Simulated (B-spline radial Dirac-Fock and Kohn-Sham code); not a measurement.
**Form factor and incoherent scattering function of Ba⁺**

System: barium as Ba⁺, [Xe] 6s1, inside a Watson sphere of charge -1 and radius 1.6 Å (a model of the Madelung potential; inside it an electron's potential energy is raised by 9.0 eV).

Model: Dirac-Fock orbitals of the configuration average with a finite nucleus. Program: a radial atomic solver. f₀ is the Fourier transform of the spherical electron density, S the Waller-Hartree incoherent function, and s = sin θ/λ.

```tsv
s (Å⁻¹)	f₀	S
0	55.000	0.000
0.06	53.185	2.059
0.07	52.669	2.512
0.08	52.128	2.968
0.1	50.995	3.912
0.12	49.799	4.906
0.15	47.906	6.434
0.18	45.939	7.942
0.21	43.968	9.405
0.26	40.845	11.736
0.31	38.045	13.883
0.37	35.124	16.130
0.45	31.801	18.614
0.54	28.576	21.016
0.65	25.191	23.730
0.79	21.752	26.940
0.95	18.921	30.199
1.14	16.572	33.372
1.37	14.342	36.268
1.65	11.878	38.908
1.99	9.279	41.433
2.4	7.083	43.849
2.88	5.669	46.032
```

f₀ starts at the number of electrons, 55, and has fallen to half at s ≈ 0.57 Å⁻¹. The sum of ⟨r²⟩ over the electrons is 84.26 bohr².

Values without a named source are computed, but for edge energies of neutral atoms, which are taken from tables.
